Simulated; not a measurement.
Consider the formal exchange of groups at a C–C bond: `C#CCC(C)=O` + `CC=C(C)C` → `CC(=O)CCC=C(C)C` + `C#C`.

Isolated molecules relaxed with PBE0-D4/def2-TZVP; ΔE leaves out vibrations. CCSD(T)/CBS is the MP2 limit (def2-TZVPP, def2-QZVPP) plus CCSD(T) − MP2 in def2-TZVPP, frozen cores. This one scheme is used for every species. DFT in def2-TZVPP. One conformer a species, not always the lowest.

CCSD(T)/CBS gives +2.5 kcal/mol.

Question: Another level gave +4.9 kcal/mol. Which?
A. revPBE-D4/def2-TZVPP
B. ωB97X-V/def2-TZVPP
C. BLYP/def2-TZVPP
D. CCSD(T)/def2-TZVPP

Answer: A. revPBE-D4 4.9, CCSD(T)/def2-TZVPP 2.3, BLYP 6.7, ωB97X-V 3.5 kcal/mol.

Largest T1 diagnostic among the species: 0.014.

In def2-TZVPP, CCSD(T) changes the Hartree–Fock value by −2.3 kcal/mol (the triples alone add −0.3 kcal/mol) and MP2 changes it by −1.7 kcal/mol. The D4 term adds −1.4 kcal/mol with B3LYP and −0.9 kcal/mol with PBE0; it sums over pairs of atoms, weighted by their polarisabilities, and B3LYP, whose exchange is more repulsive, gets the larger term. From BLYP to BHLYP (50 % exact exchange), in def2-TZVPP and without D4, ΔE moves by −1.5 kcal/mol.

B3LYP here is the variant with VWN-RPA as its local correlation; programs differ in this.

CCSD(T)/CBS has its own doubt, a few kJ/mol and more with outer-core shells, so smaller differences from it don't rank the levels.

Wall-clock times of runs on species here (4 to 23 atoms): revPBE-D4/def2-TZVPP single point (4 runs), 0.3 to 3.1 s each on 2 to 4 threads, plus one NVIDIA H100 GPU for one of the runs; PBE0-D4/def2-TZVP vibrational analysis (3 runs), 6 s to 3.7 min each on 2 to 4 threads. They ran on various AMD EPYC, Arm Neoverse and Intel Xeon processors (where recorded). Some hosts and some GPUs were shared with other jobs. The program was a development build.
